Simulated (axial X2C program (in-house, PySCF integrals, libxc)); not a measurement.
What spin–orbit coupling does to McF

Computed with an in-house all-electron X2C program for linear molecules (integrals from PySCF). Spin-free means the one-electron spin-free X2C Hamiltonian; two-component (2c) means X2C with spin–orbit coupling and atomic mean-field two-electron Coulomb and Gaunt terms, so the difference of the two also holds small scalar two-electron terms. Basis: Mc dyall-v2z [12s14p11d7f], F dyall-v2z [5s4p1d] (cores contracted in-house); Gaussian nuclei, density fitting, unrestricted open shells. Masses: Mc 290 u (mass number), F 18.998 u.

Spin-free state: M_S = 1, Λ = 0 (beyond evenly filled blocks: π+α, π-α); fragments Mc + F.

```json
{"level": "PBE0", "Re (Å)": "2.168", "ωe (cm⁻¹)": "500.6", "De (eV)": "3.470", "μ (D)": "-4.71"}
{"level": "B3LYP", "Re (Å)": "2.186", "ωe (cm⁻¹)": "488.8", "De (eV)": "3.685", "μ (D)": "-4.72"}
{"level": "TPSSh", "Re (Å)": "2.177", "ωe (cm⁻¹)": "494.7", "De (eV)": "3.664", "μ (D)": "-4.56"}
```

Dipoles are positive if F is the positive end.

Two-component determinant lowest at the distance of the search:

Ω = 0 (closed shell); fragments Mc + F.

```
level  Re (Å)  ωe (cm⁻¹)  De (eV)  μ (D)
 PBE0   2.318      394.1    3.956  -6.71
B3LYP   2.336      385.0    4.067  -6.68
TPSSh   2.324      390.9    4.141  -6.50
```

Problem. From the two tables, how do the constants change at the PBE0 level (2c against spin-free)?

Solution. At the PBE0 level Re goes up by 0.150 Å and ωe goes down by 106.5 cm⁻¹; De is not compared, since the atomic limits differ or miss part of their spin–orbit lowering.

One determinant describes the state; a PBE0 search over occupations chose it and may have missed a lower one. Closed shells are restricted here (equal orbitals for both partners); the stretched side of such a curve lies too high. De is counted from the lowest determinant-based energies of the atoms at the same level, without counterpoise correction. In 2c an atomic determinant is not the ground J level, so De misses part of the atomic spin–orbit lowering. This holds for PBE0, B3LYP, TPSSh. PBE0 can misorder states that lie within some tenths of an eV, so this need not be the ground state of the molecule. The nearest other spin-free determinant of the search, M_S = 0, Λ = 2, lies 0.74 eV up at the distance of the search. The functionals have no current-density term, which raises determinants with orbital currents, atoms included. The 2c closed shell (π1/2)² is the Ω = 0⁺ component of the spin-free π² triplet, mixed with the ¹Σ⁺ state; no single spin-free determinant represents it.

Time and hardware: 6 timed runs behind this (inputs of 2 atoms) needed 5.3 to 10 s of wall time each (median 7.1 s), on one thread of Intel Xeon at 2.3 GHz. The hosts were shared, so the times are rough.
